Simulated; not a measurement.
`CB(Cl)CF`, charge 0, multiplicity 1.

Q: Give a relaxed structure at PBE0-D4/def2-TZVP. (Estimate.)

A: Computed: 
Z-matrix (Å, degrees):
```
C
B 1 1.548
H 1 1.089 2 114.6
H 1 1.097 2 108.5 3 121.9
H 1 1.095 2 109.9 3 -124.2
Cl 2 1.761 1 121.8 3 -5.4
C 2 1.568 1 123.4 3 175.1
F 7 1.388 2 112.9 1 -0.3
H 7 1.098 2 110.5 1 121.1
H 7 1.098 2 110.4 1 -121.6
```
This is one stationary point; other conformers may exist.

Wall time of a run on this molecule: PBE0-D4/def2-TZVP vibrational analysis, 1.8 min. It ran on 4 threads of Intel Xeon Platinum 8488C. Shared host; development build.
